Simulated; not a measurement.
Reactions of CH5FSSi (`C[SiH](F)S`).

Isolated molecules relaxed with PBE0-D4/def2-TZVP; ΔE leaves out vibrations. CCSD(T)/CBS adds triple-zeta CCSD(T) − MP2 to the extrapolated MP2 energy (def2 sets, frozen cores). This one scheme is used for every species, atoms too. Functionals use def2-TZVPP. No spin–orbit coupling; open shells (•) take unrestricted orbitals. Spin–orbit coupling would lower the free atoms: a little for C, F, S, Si. One conformer a species, not always the lowest.

| reaction | B2PLYP (kJ/mol) | HF/CBS(def2) (kJ/mol) | CCSD(T)/CBS(def2) (kJ/mol) |
| --- | --- | --- | --- |
| `C[SiH](F)S` + `N[SiH3]` → `C[SiH](S)N[SiH3]` + H–F | 84 | 96 | 70 |
| `C[SiH](F)S` → CH₄ + `F[Si]S` | 138 | 147 | 151 |
| `C[SiH](F)S` + NH₃ → `N[SiH](F)S` + CH₄ | -72 | -79 | -68 |
| `C[SiH](F)S` + `O[SiH](O)S` → `C[SiH](F)S[SiH](O)O` + H₂S | -13 | -6 | -17 |
| `C[SiH](F)S` + `BBO` → `BBO[SiH](C)F` + H₂S | -44 | -63 | -43 |
| `C[SiH](F)S` → C• + F• + 5 H• + S• + Si• | 3193 | 2440 | 3244 |
| `C[SiH](F)S` + H–F → `F[SiH](F)S` + CH₄ | -153 | -168 | -143 |
| `C[SiH](F)S` + HCl → `C[SiH](S)Cl` + H–F | 46 | 56 | 38 |
| `C[SiH](F)S` + CH₃NH₂ → `CN[SiH](C)S` + H–F | 95 | 109 | 85 |
| `C[SiH](F)S` → `CF` + `[SiH]S` | 397 | 395 | 409 |

Largest T1 diagnostic: 0.016, for `[SiH]S`.

Wall times of runs on species here (2 to 14 atoms): PBE0-D4/def2-TZVPP single point (20 runs), 0.15 to 6 s each on 2 to 4 threads, plus one NVIDIA H100 GPU for 2 of the runs; PBE0-D4/def2-TZVP vibrational analysis (18 runs), 1.2 s to 4.4 min each on 2 to 4 threads. They ran on various AMD EPYC and Arm Neoverse processors (where recorded). Some hosts and some GPUs were shared, and the program was a development build.
